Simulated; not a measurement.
`FB1[SiH2][SiH2]1` + `C[S][Zn][SH]` → `SB1[SiH2][SiH2]1` + `C[S][Zn][F]`  (redistribution)

Program: an electronic-structure code. Geometries: PBE0-D4/def2-TZVP. ΔE: electronic, gas phase. CCSD(T)/CBS adds triple-zeta CCSD(T) − MP2 to the extrapolated MP2 energy (def2 sets, frozen cores). DFT in def2-TZVPP. Scalar relativity is left out up to krypton. Each species was taken in one conformer, which may not be the lowest.

CCSD(T)/CBS gives +0.34 eV.

Question: Another level gave +0.38 eV. Which?
A. revPBE-D4/def2-TZVPP
B. BHLYP-D4/def2-TZVPP
C. BHLYP/def2-TZVPP
D. ωB97X-V/def2-TZVPP

Answer: D. ωB97X-V 0.38, BHLYP-D4 0.44, BHLYP 0.48, revPBE-D4 0.29 eV.

Question: What do rigid-rotor, harmonic-oscillator terms from PBE0-D4/def2-TZVP frequencies (298.15 K, 1 bar) make of the CCSD(T)/CBS value? (Best estimate.)

Answer: The calculation gave: ΔZPE = +0.04 eV, ΔH = +0.35 eV, ΔS = -21 J/(mol·K), ΔG = +0.42 eV.

Largest T1 diagnostic among the species: 0.018.

In def2-TZVPP, CCSD(T) changes the Hartree–Fock value by −0.19 eV (the triples alone add −0.03 eV) and MP2 by −0.26 eV. The D4 term adds −0.05 eV with B3LYP and −0.03 eV with PBE0; it sums over pairs of atoms, weighted by their polarisabilities, and B3LYP, whose exchange is more repulsive, gets the larger term. From PBE to PBE0 (25 % exact exchange), in def2-TZVPP and without D4, ΔE moves by +0.04 eV.

B3LYP here is the variant with VWN-RPA as its local correlation; programs differ in this.

Wall-clock times of runs on species here (7 to 9 atoms): revPBE-D4/def2-TZVPP single point (4 runs), 1.5 to 3.3 s each; PBE0-D4/def2-TZVPP single point (4 runs), 2.2 to 4.7 s each; PBE0-D4/def2-TZVP relaxation (4 runs), 31 to 59 s each; PBE0-D4/def2-TZVP vibrational analysis (4 runs), 71 s to 2.8 min each. They ran on 2 to 4 threads of Arm Neoverse V1 or Arm Neoverse V2 (where recorded). Some hosts were shared, so the times are rough. The program was a development build.
